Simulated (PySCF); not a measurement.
Species: C₅H₇FN (doublet state).
Z-matrix (Å and degrees, GFN2-xTB geometry), rows numbered from 1:
```
C 
N   1  1.2785
C   2  1.3252  1  126.87
C   3  1.4069  2  122.42  1  -162.18
C   4  1.3561  3  126.35  2     2.26
C   5  1.4848  4  124.49  3    -0.01
F   6  1.3748  5  110.72  4  -173.05
H   1  1.0776  2  118.07  3  -169.80
H   1  1.0894  2  123.95  3    13.00
H   3  1.0909  2  119.70  1    21.89
H   4  1.0812  3  115.69  2  -177.90
H   5  1.0792  4  120.12  3  -179.02
H   6  1.0980  5  111.77  4    67.96
H   6  1.0971  5  111.54  4   -53.42
```

The hyperfine couplings belong to this conformer and change with its torsions.

Identity: `C=N[CH]/C=C\CF` [radical].

Computed with PySCF 2.14.0, UKS B3LYP, pcH-1 on C F H N, non-relativistic, mean-field spin-orbit, GIAO. Geometry: GFN2-xTB, one conformer, isolated molecule. The geometry wasn't refined by DFT: couplings that depend on bond lengths, twists or pyramidal angles can differ widely from those at the functional's own minimum. The frame is twisted about the N2–C3 bond at this geometry (dihedral C1–N2–C3–H10 = 22°); couplings at other torsion angles weren't computed. The SCF solution wasn't tested for stability. ⟨S²⟩ is 0.784 where a pure state has 0.75.

The largest Mulliken spin populations are on C3 (+0.49), C5 (+0.46), C1 (+0.43) and C4 (-0.21). Three atoms exceed +0.15.

(1) List the C–H protons on four-coordinate carbons next to a three-coordinate spin centre, with their couplings and θ (C–H bond against the normal to the plane of the centre's neighbours, projected along the bond that joins the two).

Answers

(1) 
```json
{"β H": "H13", "on": "C6", "centre": "C5", "θ (°)": "23", "cos²θ": "0.85", "a (G)": "+16.22"}
{"β H": "H14", "on": "C6", "centre": "C5", "θ (°)": "36", "cos²θ": "0.65", "a (G)": "+20.23"}
```

Couplings in gauss use g_iso = 2.0024.

Timing: the PySCF run behind this (14 atoms in its input) took 49 s of wall time on one thread of Arm Neoverse V1, with a peak memory of 0.97 GiB. The host was shared, so the time is rough.
